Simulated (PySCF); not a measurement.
Isomers of C7H11N3, mass 137.095 u with the commonest isotopes. Method: PBE0/pcSseg-1 in PySCF (dipole) on a GFN2-xTB geometry, gas phase. One conformer each, none proved a minimum here; rigid rotors.

Question: Order these by radius of gyration √(Σ m r²/M), smallest first.
A. `[CH2:1]=[CH:2][n:3]1[n:4][n:5][c:6]([CH3:7])[c:8]1[CH2:9][CH3:10]` with C1–C2–N3–N4 2°, C6–C8–C9–C10 -99°
B. `[cH:1]1[cH:2][n:3][n:4]([CH:5]2[CH2:6][CH2:7][CH2:8][CH2:9]2)[n:10]1` with N3–N4–C5–C6 132°, N4–C5–C6–C7 129°, C5–C6–C7–C8 -32°, C6–C7–C8–C9 43°, C7–C8–C9–C5 -38°
C. `[CH3:1][c:2]1[cH:3][n:4][n:5]([CH:6]2[CH2:7][CH2:8][CH2:9]2)[n:10]1` with N4–N5–C6–C7 -54°, N5–C6–C7–C8 132°, C6–C7–C8–C9 -13°, C7–C8–C9–C6 13°, N5–C6–C9–C8 -132°

Answer: B (2.156 Å), A (2.200 Å), C (2.327 Å).

Question: Order these by out-of-plane moment Σ m c² = (Ia + Ib − Ic)/2, smallest first.
A. `[cH:1]1[cH:2][n:3][n:4]([CH:5]2[CH2:6][CH2:7][CH2:8][CH2:9]2)[n:10]1` with N3–N4–C5–C6 132°, N4–C5–C6–C7 129°, C5–C6–C7–C8 -32°, C6–C7–C8–C9 43°, C7–C8–C9–C5 -38°
B. `[CH3:1][c:2]1[cH:3][n:4][n:5]([CH:6]2[CH2:7][CH2:8][CH2:9]2)[n:10]1` with N4–N5–C6–C7 -54°, N5–C6–C7–C8 132°, C6–C7–C8–C9 -13°, C7–C8–C9–C6 13°, N5–C6–C9–C8 -132°
C. `[CH2:1]=[CH:2][n:3]1[n:4][n:5][c:6]([CH3:7])[c:8]1[CH2:9][CH3:10]` with C1–C2–N3–N4 2°, C6–C8–C9–C10 -99°

Answer: C (20.36 u·Å²), B (41.09 u·Å²), A (66.15 u·Å²).

Question: Order these by rotational constant C, smallest first.
A. `[CH2:1]=[CH:2][n:3]1[n:4][n:5][c:6]([CH3:7])[c:8]1[CH2:9][CH3:10]` with C1–C2–N3–N4 2°, C6–C8–C9–C10 -99°
B. `[cH:1]1[cH:2][n:3][n:4]([CH:5]2[CH2:6][CH2:7][CH2:8][CH2:9]2)[n:10]1` with N3–N4–C5–C6 132°, N4–C5–C6–C7 129°, C5–C6–C7–C8 -32°, C6–C7–C8–C9 43°, C7–C8–C9–C5 -38°
C. `[CH3:1][c:2]1[cH:3][n:4][n:5]([CH:6]2[CH2:7][CH2:8][CH2:9]2)[n:10]1` with N4–N5–C6–C7 -54°, N5–C6–C7–C8 132°, C6–C7–C8–C9 -13°, C7–C8–C9–C6 13°, N5–C6–C9–C8 -132°

Answer: C (720.5 MHz), A (785.8 MHz), B (884.4 MHz).

```csv
SMILES,point group,Ia (u·Å²),Ib (u·Å²),Ic (u·Å²),κ,μa (D),μb (D),μc (D)
C=Cn1nnc(C)c1CC,C1,279.00,404.86,643.15,-0.10,0.33,4.46,0.86
Cc1cnn(C2CCC2)n1,–,113.58,670.03,701.42,-0.98,0.05,0.08,0.02
c1cnn(C2CCCC2)n1,C1,145.13,558.57,571.41,-0.98,0.65,0.10,0.05
```

Cost: 3 timed runs behind this (PBE0/pcSseg-1 NMR shielding; inputs of 21 atoms) took 65 s to 2.6 min of wall time each, on one thread of Arm Neoverse V1 (where recorded). Some hosts were shared with other jobs, which can slow a run.
